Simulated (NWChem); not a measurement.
Molecule: InH5O; SMILES of its parts O.[InH3]

```xyz
7

In    -0.0430    -0.3870     0.0192
H      1.5882    -0.3836    -0.6349
H     -0.2270    -0.4132     1.7668
H     -1.4007    -0.7528    -1.0115
O     -0.1332     2.0581    -0.0191
H      0.7513     2.3505    -0.3138
H     -0.1791     2.3356     0.9166
```
Atoms are numbered in this order, from 1.

All runs: NWChem. Geometry: optimised at PBE-D3(BJ)/def2-SVP. def2 effective core potentials on In; no spin-orbit coupling. B3LYP is NWChem's, with the RPA form of VWN correlation. Static field.

| level | isotropic polarisability (bohr³) | anisotropy (bohr³) |
|---|---|---|
| PBE/def2-SVPD | 55.5 | 7.7 |
| B3LYP/def2-SVPD | 53.3 | 8.3 |
| LDA (Slater exchange, VWN5)/def2-SVPD | 57.0 | 8.5 |
| Hartree-Fock/def2-SVPD | 47.6 | 7.2 |
